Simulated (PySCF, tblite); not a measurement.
Isomers of C5H11Si2 (doublet state), one GFN2-xTB conformer each. Single-point energies are computed at B3LYP/pcH-1 (PySCF, gas phase, no added dispersion term), electronic only. GFN2-xTB treats the open shell by occupation alone, and not every SCF solution was tested for stability.

**Question.** Rank them by B3LYP/pcH-1 energy, lowest first (kJ/mol).
A. `[CH2:1]=[C:2]([CH3:3])[Si@H:4]1[CH:5][SiH2:6][CH2:7]1` (doublet state) with C1–C2–Si4–C5 137°
B. `[CH:1]#[C:2][C@H:3]([SiH3:4])[CH2:5][CH2:6][SiH2:7]` (doublet state) with C2–C3–C5–C6 -65°, C3–C5–C6–Si7 -63°, C5–C6–Si7–H -60° and 170°
C. `[CH2:1]=[C:2]([CH3:3])[SiH:4]1[CH2:5][SiH:6][CH2:7]1` (doublet state) with C1–C2–Si4–C5 23°

**Answer.** C (0.0), A (42.2), B (187.7).

As drawn, the lowest has a four-membered ring, which the highest lacks. GFN2-xTB itself gives, in the same order: 2.3, 45.0, 0.0. GFN2-xTB puts C#C[C@H]([SiH3])CC[SiH2] lowest instead; measured from each level's own lowest isomer, the values differ by up to 187.7 kJ/mol (C#C[C@H]([SiH3])CC[SiH2]: 0.0 against 187.7).

**Question.** What happens when harmonic zero-point energies from GFN2-xTB frequencies are added?

**Answer.** 
```csv
SMILES,ZPE (kJ/mol),electronic (kJ/mol),with ZPE (kJ/mol)
C=C(C)[SiH]1C[SiH]C1,362.4,0.0,0.0
C=C(C)[Si@H]1[CH][SiH2]C1,350.3,42.2,30.1
C#C[C@H]([SiH3])CC[SiH2],341.2,187.7,166.5
```

The zero-point energies span 21.2 kJ/mol. The order is unchanged.

**Question.** As an exercise, what shares would exp(−E/RT) give at 2000 K from these electronic energies alone (no entropy, no degeneracies)?

**Answer.** RT = 16.629 kJ/mol: C=C(C)[SiH]1C[SiH]C1 92.7 %, C=C(C)[Si@H]1[CH][SiH2]C1 7.3 %, C#C[C@H]([SiH3])CC[SiH2] under 0.1 %.

Wall times with 18 atoms in the input: PySCF (3 runs), 2 to 2.2 min each. They ran on one thread of various AMD EPYC and Arm Neoverse processors. The hosts were shared with other jobs.
